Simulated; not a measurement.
Reactions of C$_{3}$H$_{9}$ClS$_{3}$Zr (`C[S][Zr]([Cl])([S]C)[S]C`).

Gas-phase electronic energies from the program, PBE0-D4/def2-TZVP geometries. CCSD(T)/CBS is the MP2 limit (def2-TZVPP, def2-QZVPP) plus CCSD(T) − MP2 in def2-TZVPP, frozen cores. This one scheme is used for every species. Elements past krypton have def2 core potentials. For Ag, Zr outer-core shells are correlated without core-valence functions, which leaves a few kJ/mol of doubt a bond. Each species was taken in one conformer, which may not be the lowest. Close contacts that the SMILES don't draw, and that count in the energies: H···Zr 2.66 Å in `C[S][Zr]([Cl])([S]C)[S]C`; H···Zr 2.50 Å in `C[S][Zr]([F])([S]C)[S]C`.

Q: Order these by ΔE at CCSD(T)/CBS, lowest first. (Best estimate.)
A. `C[S][Zr]([Cl])([S]C)[S]C` + `C[S][Ag]` → `C[S][Zr]([S]C)([S]C)[S]C` + `[Cl][Ag]`
B. `C[S][Zr]([Cl])([S]C)[S]C` + H–F → `C[S][Zr]([F])([S]C)[S]C` + HCl
C. `C[S][Zr]([Cl])([S]C)[S]C` + CH₃SH → `C[S][Zr]([S]C)([S]C)[S]C` + HCl

A: B (-0.04 eV), A (+0.47 eV), C (+0.84 eV).

Largest T1 diagnostic: 0.022, for `C[S][Ag]`.

Wall times of runs on species here: MP2/def2-QZVPP single point (3 runs), 8 to 21 s each. They ran on one NVIDIA H100 GPU, with 4 to 5 threads of AMD EPYC 7R13. Shared hosts and GPUs; development build.
